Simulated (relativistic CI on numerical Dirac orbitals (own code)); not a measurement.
## Level scheme of Db LII

These numbers are calculated, not measured: Dirac-Coulomb-Breit CI, KLI orbitals optimised for each configuration, model QED (radiative potential, 1s self-energy scaled to tabulated hydrogen-like ionisation energies), unscaled Slater integrals (own radial code, finite nucleus).

Configuration list (outside the closed core [Ar] 3d10 4p6): 4s²4d¹⁰4f⁸, 4s²4d⁹4f⁹, 4s²4d⁸4f¹⁰, 4s²4d¹⁰4f⁷5s, 4s²4d¹⁰4f⁶5s², 4s4d¹⁰4f⁹, 4s²4d¹⁰4f⁷6s, 4d¹⁰4f¹⁰, 4s²4d¹⁰4f⁷7s, 4s4d¹⁰4f⁷5s². Levels of other configurations are missing.

```
No.  Configuration  Term   J   E (eV)   %  Landé g  Lifetime (s)
 41     4s²4d¹⁰4f⁸    ⁵H   7  54.0209  42    1.102      3.85e-06
 42     4s²4d¹⁰4f⁸    ³G   4  54.1523  30    1.010      1.66e-05
 43     4s²4d¹⁰4f⁸    ⁵L  10  54.8087  43    1.053      4.81e-06
 44     4s²4d¹⁰4f⁸    ³G   3  54.9468  29    1.004      9.98e-06
 45     4s²4d¹⁰4f⁸    ⁵L   9  55.2001  53    1.082      5.18e-06
 46     4s²4d¹⁰4f⁸    ⁵L   8  55.6859  42    1.096      5.61e-06
 47     4s²4d¹⁰4f⁸    ³F   3  55.8607  25    1.091      2.81e-06
 48     4s²4d¹⁰4f⁸    ³H   5  55.9965  27    1.032      3.52e-05
 49     4s²4d¹⁰4f⁸    ⁵I   4  56.8784  24    1.005      2.53e-06
 50     4s²4d¹⁰4f⁸    ⁵H   6  57.1624  40    1.113      3.24e-06
 51     4s²4d¹⁰4f⁸    ³O  12  58.3736  64    1.045      9.44e-01
 52     4s²4d¹⁰4f⁸    ⁵F   5  58.4140  19    1.046      2.59e-06
 53     4s²4d¹⁰4f⁸    ³N  11  58.4871  55    1.045      1.97e-05
 54     4s²4d¹⁰4f⁸    ⁵I   8  59.3186  28    1.059      4.19e-06
 55     4s²4d¹⁰4f⁸    ³F   4  59.5065  22    1.148      3.30e-06
 56     4s²4d¹⁰4f⁸    ⁵K   9  59.5574  43    1.065      4.03e-06
 57     4s²4d¹⁰4f⁸    ⁵G   6  60.1006  23    1.060      3.54e-06
 58     4s²4d¹⁰4f⁸    ⁵I   7  60.3593  38    1.086      4.99e-06
 59     4s²4d¹⁰4f⁸    ⁵H   3  60.3897  32    0.831      3.73e-06
 60     4s²4d¹⁰4f⁸    ⁵G   2  60.5280  37    0.918      2.97e-06
 61     4s²4d¹⁰4f⁸    ⁵D   1  61.5311  34    1.566      3.28e-06
 62     4s²4d¹⁰4f⁸    ⁵I   5  61.6221  26    1.019      3.21e-06
 63     4s²4d¹⁰4f⁸    ³M  10  61.7566  71    1.065      2.61e-05
 64     4s²4d¹⁰4f⁸    ⁵G   4  62.5448  25    1.080      2.54e-06
 65     4s²4d¹⁰4f⁸    ⁵F   1  62.7927  28    1.064      2.63e-06
 66     4s²4d¹⁰4f⁸    ⁵P   3  63.0114  24    1.219      4.06e-06
 67     4s²4d¹⁰4f⁸    ⁵H   7  63.2645  34    1.116      4.91e-06
 68     4s²4d¹⁰4f⁸    ³K   8  63.5678  44    1.039      1.25e-05
 69     4s²4d¹⁰4f⁸    ⁵F   2  63.9958  26    1.266      3.16e-06
 70     4s²4d¹⁰4f⁸    ³I   6  64.0179  20    1.047      5.58e-06
 71     4s²4d¹⁰4f⁸    ³H   5  64.3951  25    1.046      6.07e-06
 72     4s²4d¹⁰4f⁸    ³H   4  64.9324  21    1.051      4.30e-06
 73     4s²4d¹⁰4f⁸    ³K   7  65.1414  31    1.033      6.70e-06
 74     4s²4d¹⁰4f⁸    ³L   9  65.1715  39    1.041      4.05e-05
 75     4s²4d¹⁰4f⁸    ³I   6  65.5582  29    1.017      1.19e-05
 76     4s²4d¹⁰4f⁸    ³K   8  65.8877  40    1.070      5.00e-06
 77     4s²4d¹⁰4f⁸    ⁵K   7  66.4121  24    1.039      6.42e-06
 78     4s²4d¹⁰4f⁸    ³H   5  66.8381  33    1.010      9.66e-06
 79     4s²4d¹⁰4f⁸    ³F   2  67.1441  57    0.940      7.87e-06
 80     4s²4d¹⁰4f⁸    ¹I   6  67.5172  24    1.020      4.03e-06
 81     4s²4d¹⁰4f⁸    ⁵H   5  68.2696  32    1.051      3.95e-06
 82     4s²4d¹⁰4f⁸    ³H   4  68.2837  36    1.003      7.44e-06
 83     4s²4d¹⁰4f⁸    ⁵G   3  68.5139  24    1.100      3.55e-06
 84     4s²4d¹⁰4f⁸    ³P   0  69.3500  51               6.29e-05
 85     4s²4d¹⁰4f⁸    ³G   3  69.5092  36    0.967      1.27e-05
```

Energies count from the lowest computed level; lifetimes are radiative, by E1, M1, E2, M2 decay to levels of this space only.

The mean weight of the leading LS term, summed over parents, in these 45 levels is 34 %, and that of the leading jj configuration (from the same eigenvectors) 92 %, so jj coupling describes them better and the LS labels are nominal.

At this charge energies of transitions that change n are usually good to better than 1 %, and those within a shell (Δn = 0) to a few per cent.

LS names give the leading component of a level, which can be under half, so a name can repeat, a term be missing and a line seem to break the LS rules.

Run time: the run behind this took 21 s of wall time on one thread (processor not recorded).
